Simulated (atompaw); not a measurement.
# Pseudopotential generation for hafnium (Hf): PAW (atompaw), LDA (PW92), scalar-relativistic.

atompaw 4.2.0.5 input, output lines left out:

```
Hf 72
LDA-PW scalarrelativistic loggrid 2001 logderivrange -7 5 301
6 6 5 4 0 0
6 1 0
5 2 2
0 0 0
c
c
c
c
v
v
c
c
c
v
v
c
c
v
c
2
3.00 2.70 2.50 2.40
n
n
y
1
n
custom polynom vanderbiltortho sinc
3 -0.5 troulliermartins
1.25
3.00
2.20
3.00
3.00
3.00
```

All-electron outer shells of the reference configuration (LDA (PW92), scalar-relativistic, ld1.x):

```
shell  level (eV)  outermost node (bohr)  outermost maximum (bohr)
   4d     -206.47                   0.23                      0.47
   5s      -67.18                   0.55                      1.01
   5p      -35.71                   0.60                      1.16
   4f      -17.03                      –                      0.45
   6s       -5.26                   1.37                      2.89
   5d       -2.87                   0.67                      1.71
   6p       -1.47                   1.66                      4.05
```

(1) Does the generator finish with these settings?

Answers

(1) No. atompaw 4.2.0.5 stopped with "atompaw: The overlap operator has at least one negative eigenvalue!": the overlap operator built from these waves and projectors is not positive definite.

Timing: the atompaw run behind this lasted 80 s of wall time on one thread (processor not recorded).
